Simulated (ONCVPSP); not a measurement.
## Pr: what ONCVPSP 4.0.1 does with a changed input

Command:

```bash
oncvpsp.x < Pr.dat > Pr.out
```

Input:

```
# ATOM AND REFERENCE CONFIGURATION
# atsym  z   nc   nv     iexc    psfile
  Pr 59.00    9    4  -109134      upf
#
#   n    l    f
    1    0    2.00
    2    0    2.00
    2    1    6.00
    3    0    2.00
    3    1    6.00
    3    2   10.00
    4    0    2.00
    4    1    6.00
    4    2   10.00
    4    3    3.00
    5    0    2.00
    5    1    6.00
    6    0    2.00
#
# PSEUDOPOTENTIAL AND OPTIMIZATION
# lmax
    3
#
#   l,   rc,      ep,       ncon, nbas, qcut
    0    2.25    0.00    4    9    5.40
    1    2.40    0.00    4    7    6.40
    2    2.55    0.02    4    7    4.50
    3    1.45    0.00    2    9   10.90
#
# LOCAL POTENTIAL
# lloc, lpopt,  rc(5),   dvloc0
    3    5    1.45    0.00
#
# VANDERBILT-KLEINMAN-BYLANDER PROJECTORs
# l, nproj, debl
    0    2    3.50
    1    1    2.80
    2    2    2.50
    3    0    1.10
#
# MODEL CORE CHARGE
# icmod, fcfact, rcfact
    3    5.75    1.55
#
# LOG DERIVATIVE ANALYSIS
# epsh1, epsh2, depsh
   -3.00    5.00    0.02
#
# OUTPUT GRID
# rlmax, drl
    6.00    0.01
#
# TEST CONFIGURATIONS
# ncnf
    4
# nvcnf
#   n    l    f
    4
    4    3    3.00
    5    0    2.00
    5    1    6.00
    6    0    1.00
#
    4
    4    3    3.00
    5    0    2.00
    5    1    6.00
    6    0    0.00
#
    4
    4    3    2.00
    5    0    2.00
    5    1    6.00
    6    0    0.00
#
    4
    4    3    3.00
    5    0    2.00
    5    1    5.00
    6    0    2.00
#
```

This is an input that runs to its end, with one change: ncon of l = 3 set to 2. The unchanged file is no sound one. Note: ghosts flagged at negative energy: s at -270.9 eV, p at -82.7 eV; GHOST(+) flagged for d at 121.3 eV. A true bound ghost makes a file unfit for plane-wave use.

**Question.** How does the run end?

**Answer.** The program refuses the input: "test_data: must have 3 <= ncon <= 5, l= 3".

```
ONCVPSP  (Optimized Norm-Conservinng Vanderbilt PSeudopotential)
scalar-relativistic version 4.0.1

test_data: must have 3 <= ncon <= 5, l=   3
test_data: must have ncon+2 <= nbas <= ncon+5, l=   3
ERROR: test_data found   2 ERROR; stopping
```
